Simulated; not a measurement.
Program: an electronic-structure code.

Input:

```yaml
crystal:
  lattice:
    - [10.04, 0.0, 0.0]
    - [-5.02, 8.694895, 0.0]
    - [0.0, 0.0, 13.0]
  atoms:
    - { symbol: B, position: [-7.938e-05, -7.536e-05, 0.07300347] }
    - { symbol: "N", position: [0.16659121, 0.08326146, 0.07294803] }
    - { symbol: B, position: [-7.395e-05, 0.24992934, 0.07300723] }
    - { symbol: "N", position: [0.1665933, 0.33326293, 0.07296805] }
    - { symbol: B, position: [-7.973e-05, 0.4999284, 0.07300126] }
    - { symbol: "N", position: [0.16659109, 0.58326216, 0.07294205] }
    - { symbol: B, position: [-9.545e-05, 0.74991854, 0.07303899] }
    - { symbol: "N", position: [0.16659613, 0.8332642, 0.0729572] }
    - { symbol: B, position: [0.24989063, -7.711e-05, 0.07286529] }
    - { symbol: "N", position: [0.4165912, 0.08327207, 0.07267923] }
    - { symbol: B, position: [0.24992619, 0.24993251, 0.0729593] }
    - { symbol: "N", position: [0.41659621, 0.33326617, 0.07292338] }
    - { symbol: B, position: [0.24992606, 0.49992603, 0.07295654] }
    - { symbol: "N", position: [0.41659619, 0.58326247, 0.07291811] }
    - { symbol: B, position: [0.24988935, 0.74989967, 0.07285538] }
    - { symbol: "N", position: [0.41659096, 0.8332513, 0.07266589] }
    - { symbol: B, position: [0.49994629, -5.962e-05, 0.07273686] }
    - { symbol: "N", position: [0.66659957, 0.08326618, 0.07282948] }
    - { symbol: B, position: [0.49994647, 0.24997722, 0.07285077] }
    - { symbol: "N", position: [0.66659259, 0.333265, 0.07295845] }
    - { symbol: B, position: [0.49993407, 0.49993308, 0.07295978] }
    - { symbol: "N", position: [0.66659495, 0.58326376, 0.0729963] }
    - { symbol: B, position: [0.49994667, 0.74990115, 0.07284047] }
    - { symbol: "N", position: [0.66659239, 0.83326009, 0.07295609] }
    - { symbol: B, position: [0.74994279, -8.019e-05, 0.07295461] }
    - { symbol: "N", position: [0.9165913, 0.08325974, 0.07299834] }
    - { symbol: B, position: [0.7499428, 0.24995602, 0.07295409] }
    - { symbol: "N", position: [0.91659133, 0.33326417, 0.07299761] }
    - { symbol: B, position: [0.74993201, 0.49994183, 0.07301298] }
    - { symbol: "N", position: [0.91659327, 0.58326464, 0.07303479] }
    - { symbol: B, position: [0.74993217, 0.74992256, 0.07301174] }
    - { symbol: "N", position: [0.91659324, 0.83326114, 0.0730368] }
    - { symbol: Mg, position: [0.44752458, 0.97191227, 0.37695144] }
basis:
  ecutwfc: 420.0
kpoints:
  mp_grid: { grid: [1, 1, 1] }
hamiltonian:
  xc: pbe
scf:
  occupations: { method: gaussian, width: 0.02 }
  lower_state_search: "off"
  max_iter: 51
neb:
  images: 5
  f_tol: 0.05
  initial_path: linear
  max_iterations: 8
  final_atoms:
    - { symbol: Mg, position: [0.69752458, 1.22191227, 0.37695144] }
    - { symbol: "N", position: [0.91659495, 0.83326376, 0.0729963] }
    - { symbol: B, position: [0.74993407, 0.74993308, 0.07295978] }
    - { symbol: "N", position: [0.91659259, 0.583265, 0.07295845] }
    - { symbol: B, position: [0.74994647, 0.49997722, 0.07285077] }
    - { symbol: "N", position: [0.91659957, 0.33326618, 0.07282948] }
    - { symbol: B, position: [0.74994629, 0.24994038, 0.07273686] }
    - { symbol: "N", position: [0.91659239, 0.08326009, 0.07295609] }
    - { symbol: B, position: [0.74994667, -9.885e-05, 0.07284047] }
    - { symbol: "N", position: [0.66659619, 0.83326247, 0.07291811] }
    - { symbol: B, position: [0.49992606, 0.74992603, 0.07295654] }
    - { symbol: "N", position: [0.66659621, 0.58326617, 0.07292338] }
    - { symbol: B, position: [0.49992619, 0.49993251, 0.0729593] }
    - { symbol: "N", position: [0.6665912, 0.33327207, 0.07267923] }
    - { symbol: B, position: [0.49989063, 0.24992289, 0.07286529] }
    - { symbol: "N", position: [0.66659096, 0.0832513, 0.07266589] }
    - { symbol: B, position: [0.49988935, -0.00010033, 0.07285538] }
    - { symbol: "N", position: [0.41659109, 0.83326216, 0.07294205] }
    - { symbol: B, position: [0.24992027, 0.7499284, 0.07300126] }
    - { symbol: "N", position: [0.4165933, 0.58326293, 0.07296805] }
    - { symbol: B, position: [0.24992605, 0.49992934, 0.07300723] }
    - { symbol: "N", position: [0.41659121, 0.33326146, 0.07294803] }
    - { symbol: B, position: [0.24992062, 0.24992464, 0.07300347] }
    - { symbol: "N", position: [0.41659613, 0.0832642, 0.0729572] }
    - { symbol: B, position: [0.24990455, -8.146e-05, 0.07303899] }
    - { symbol: "N", position: [0.16659327, 0.83326464, 0.07303479] }
    - { symbol: B, position: [-6.799e-05, 0.74994183, 0.07301298] }
    - { symbol: "N", position: [0.16659133, 0.58326417, 0.07299761] }
    - { symbol: B, position: [-5.72e-05, 0.49995602, 0.07295409] }
    - { symbol: "N", position: [0.1665913, 0.33325974, 0.07299834] }
    - { symbol: B, position: [-5.721e-05, 0.24991981, 0.07295461] }
    - { symbol: "N", position: [0.16659324, 0.08326114, 0.0730368] }
    - { symbol: B, position: [-6.783e-05, -7.744e-05, 0.07301174] }
  order_check: true
```

Launched with:

```bash
$ dft run input.yaml --threads 2 --pin off --max-ram 5120MiB --backend cpu --events-out ev --progress --plain --runs-dir out
```

Q: Does this input run?

A: The program refused the input.

```
Error: 2 input errors — fix all and re-run
  1. invalid value for `neb.final_atoms`: atom 0 is Mg but atom 0 of crystal.atoms is B — the final endpoint must list the same atoms in the same order
  2. invalid value for `neb.final_atoms`: atom 32 is B but atom 32 of crystal.atoms is Mg — the final endpoint must list the same atoms in the same order
```

Cost: the PBE path search behind this (33 atoms in its input) lasted 0.02 s of wall time on 2 threads of Arm Neoverse V2. The host was shared with other jobs. The program was a development build.
